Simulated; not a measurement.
Reaction (ligand exchange at the Si–C bond): `CO[SiH](C)F` + `N=C=O` → `CO[SiH](F)N=C=O` + CH₄

Gas-phase electronic energies from the program, PBE0-D4/def2-TZVP geometries. CBS: MP2 limit from def2 TZ/QZ plus the TZ coupled-cluster correction, frozen cores. This one scheme is used for every species. DFT in def2-TZVPP. B3LYP here is the variant with VWN-RPA as its local correlation; programs differ in this. HSE06 is defined as in plane-wave codes. One conformer a species, not always the lowest.

```csv
level,ΔE (kJ/mol),difference from CCSD(T)/CBS
PBE0-D4,-100.8,5.0
r2SCANh-D4,-105.5,0.3
r2SCAN0-D4,-107.5,-1.7
revPBE,-93.1,12.7
BLYP,-101.7,4.1
B3LYP,-106.4,-0.6
r2SCANh,-104.9,0.9
r2SCAN0,-106.9,-1.1
HSE06,-99.6,6.2
BHLYP,-114.1,-8.3
CAM-B3LYP,-108.0,-2.2
LC-ωPBE,-100.5,5.3
MP2/def2-SVP,-112.9,-7.1
SCS-MP2/def2-TZVPP,-111.5,-5.7
SCS-MP2/def2-QZVPP,-111.5,-5.7
CCSD/CBS(def2),-107.9,-2.1
CCSD(T)/CBS,-105.8,0
```

Largest T1 diagnostic among the species: 0.018.

Leaving LDA and LC-ωPBE aside and taking each functional with its dispersion term where it has one, the values, not all of them listed here, spread over 21.2 kJ/mol, from BHLYP-D4 to PBE-D4. In def2-TZVPP, CCSD(T) changes the Hartree–Fock value by +17.7 kJ/mol (the triples alone add +2.0 kJ/mol) and MP2 changes it by +13.5 kJ/mol.

CCSD(T)/CBS has its own doubt, a few kJ/mol and more with outer-core shells, so smaller differences from it don't rank the levels.

Wall times of runs on species here (4 to 12 atoms): PBE-D4/def2-TZVPP single point (4 runs), 0.3 to 12 s each on 2 to 4 threads, plus one NVIDIA H100 GPU for one of the runs; PBE0-D4/def2-TZVP vibrational analysis (4 runs), 1.7 s to 2.8 min each on 2 to 4 threads, plus one NVIDIA H100 GPU for one of the runs. They ran on AMD EPYC 7R13 or Arm Neoverse V1 (where recorded). Some hosts and some GPUs were shared, so the times are rough. The program was a development build.
